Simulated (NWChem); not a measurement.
```csv
,SMILES,formula,geometry optimised at
A,C[S][AlH2],CH5AlS,PBE0/def2-SVP
B,[Cl][Mg][Cl],MgCl2,PBE0/def2-SVP
C,C[S][InH2],CH5InS,PBE0/def2-SVP
D,[Cl][Mg][I],MgICl,PBE0/def2-SVP
```

Rank by vertical ionisation energy (ΔSCF), lowest first, as NWChem gives it at B3LYP/def2-SVP; def2 core potentials past Kr. Flexible species stand in one conformer each, which need not be the lowest.

C (8.83 eV), A (9.39 eV), D (10.02 eV), B (11.00 eV)
